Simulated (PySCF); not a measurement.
Here is a job for PySCF on methylene in its closed-shell singlet state, which lies above the triplet ground state.
```python
from pyscf import gto, scf, dft

mol = gto.Mole()
mol.atom = '''
    C     0.00403916    0.00124078    0.16463541
    H     0.00029648    0.87790816   -0.50085524
    H    -0.02453143   -0.88535285   -0.48695721
'''
mol.basis = '6-311+g(2d,p)'
mol.verbose = 4
mol.build()

mf = dft.RKS(mol)
mf.xc = 'lda,vwn'
mf = mf.density_fit(auxbasis='def2-universal-jkfit')
mf.kernel()
```

Q: What dipole moment does DF-SVWN5/6-311+G(2d,p) in PySCF give?

A: 1.99 D

Q: Predict the HOMO-LUMO gap from DF-SVWN5/6-311+G(2d,p).

A: 0.45 eV
